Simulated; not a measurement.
A set of 12 reactions (group exchange), with CCSD(T)/CBS values in kJ/mol:

| reaction | ΔE |
| --- | --- |
| `[CH3][AlH][CH](F)S` + `S[SiH2][GaH2]` → `[CH3][AlH][SiH2][GaH2]` + `FC(S)S` | 92.8 |
| `[AlH2][SiH]1CBC1` + SiH₄ → `[SiH3][SiH]1CBC1` + `[AlH3]` | 6.9 |
| `C[Se][AlH][Br]` + SiH₄ → `[SiH3][AlH][Br]` + `C[SeH]` | 119.1 |
| `CCCCCCN` + `CC(C)C` → `CCC(C)(C)C` + `CCCCN` | -6.4 |
| `[SiH3]C[SiH2]Cl` + `C=CF` → `C=C(F)[SiH2]Cl` + `C[SiH3]` | 15.2 |
| `C=CBCI` + `FCC=[Se]` → `C=CBC=[Se]` + `FCCI` | 6.9 |
| `C=C(C)CC(C)C` + `c1ccccc1` → `CC(C)Cc1ccccc1` + `C=CC` | -4.1 |
| `N=C=C[SiH2][SiH3]` + `[OH][SnH3]` → `[SiH3][SiH2][SnH3]` + `N=C=CO` | 114.1 |
| `C[SiH](Cl)[SeH]` + `C#CSC` → `CSC#C[SeH]` + `C[SiH2]Cl` | 103.5 |
| `FB[SiH]1C[SiH2]1` + `CC(F)OC(F)F` → `CB[SiH]1C[SiH2]1` + `FC(F)OC(F)F` | 126.1 |
| `CCC#CCCCC` + `CCCCCBr` → `CCCCCCCBr` + `C#CCCCC` | 18.4 |
| `CCCCCCN` + `C=O` → `CCCC=O` + `CCCN` | -38.2 |

Program: an electronic-structure code. Geometries: PBE0-D4/def2-TZVP. ΔE: electronic, gas phase. CCSD(T)/CBS adds triple-zeta CCSD(T) − MP2 to the extrapolated MP2 energy (def2 sets, frozen cores). This one scheme is used for every species. Functionals use def2-TZVPP. B3LYP here is the variant with VWN-RPA as its local correlation; programs differ in this. Elements past krypton have def2 core potentials. For Br, Ga, I, Se, Sn outer-core shells are correlated without core-valence functions, which leaves a few kJ/mol of doubt a bond. Scalar relativity is left out up to krypton. Each species was taken in one conformer, which may not be the lowest. Close contacts that the SMILES don't draw, and that count in the energies: S···Al 2.59 Å in `[CH3][AlH][CH](F)S`; I···B 2.67 Å in `C=CBCI`.

(1) Give the mean, mean absolute and largest difference (level minus CCSD(T)/CBS, kJ/mol) for: PBE0-D4, ωB97X-V, B2PLYP, PBE, B3LYP, HF/def2-TZVPP, MP2/def2-TZVPP, CCSD/def2-TZVPP, CCSD(T)/def2-TZVPP, HF/def2-QZVPP, MP2/def2-QZVPP, SCS-MP2/def2-QZVPP, HF/CBS(def2), MP2/CBS(def2). (Best estimate.)

The largest T1 diagnostic in the set is 0.017, for `C=CBC=[Se]` (customary mark 0.02).

CCSD(T)/CBS is a level of theory with its own doubt, and the functionals carry their triple-zeta basis error, so these figures describe this set and don't rank the functionals.

Results:

(1) The program gave:
```json
{"level": "PBE0-D4", "mean": "-4.0", "mean absolute": "6.8", "largest": "-17.5"}
{"level": "ωB97X-V", "mean": "-1.5", "mean absolute": "3.5", "largest": "-7.6"}
{"level": "B2PLYP", "mean": "0.0", "mean absolute": "4.3", "largest": "-12.9"}
{"level": "PBE", "mean": "-5.7", "mean absolute": "10.5", "largest": "-20.3"}
{"level": "B3LYP", "mean": "-1.0", "mean absolute": "7.6", "largest": "-16.3"}
{"level": "HF/def2-TZVPP", "mean": "5.0", "mean absolute": "9.8", "largest": "49.7"}
{"level": "MP2/def2-TZVPP", "mean": "0.8", "mean absolute": "5.1", "largest": "11.3"}
{"level": "CCSD/def2-TZVPP", "mean": "-0.7", "mean absolute": "2.8", "largest": "-8.1"}
{"level": "CCSD(T)/def2-TZVPP", "mean": "-1.7", "mean absolute": "2.4", "largest": "-9.3"}
{"level": "HF/def2-QZVPP", "mean": "5.3", "mean absolute": "10.2", "largest": "50.3"}
{"level": "MP2/def2-QZVPP", "mean": "1.8", "mean absolute": "4.8", "largest": "14.3"}
{"level": "SCS-MP2/def2-QZVPP", "mean": "2.0", "mean absolute": "3.6", "largest": "13.0"}
{"level": "HF/CBS(def2)", "mean": "5.3", "mean absolute": "10.2", "largest": "50.4"}
{"level": "MP2/CBS(def2)", "mean": "2.4", "mean absolute": "4.7", "largest": "15.0"}
```

Wall times of runs on species here (4 to 24 atoms): PBE0-D4/def2-TZVPP single point (46 runs), 0.35 to 11 s each on 2 to 4 threads, plus one NVIDIA H100 GPU for 8 of the runs; wB97X-V/def2-TZVPP single point (46 runs), 0.95 to 19 s each on 2 to 4 threads, plus one NVIDIA H100 GPU for 8 of the runs; CCSD(T)/def2-QZVPP single point (4 runs), 4.9 s to 1.9 min each on 2 to 4 threads; PBE0-D4/def2-TZVP relaxation (46 runs), 1.1 s to 3.5 min each on 2 to 4 threads, plus one NVIDIA H100 GPU for 8 of the runs; CCSD(T)/def2-TZVPP single point (46 runs), 0.85 s to 17 min each on 2 to 4 threads, plus one NVIDIA H100 GPU for 8 of the runs; PBE0-D4/def2-TZVP vibrational analysis (34 runs), 4 s to 3.9 min each on 2 to 4 threads, plus one NVIDIA H100 GPU for one of the runs. They ran on various AMD EPYC, Arm Neoverse and Intel Xeon processors (where recorded). Some hosts and some GPUs were shared, and the program was a development build.
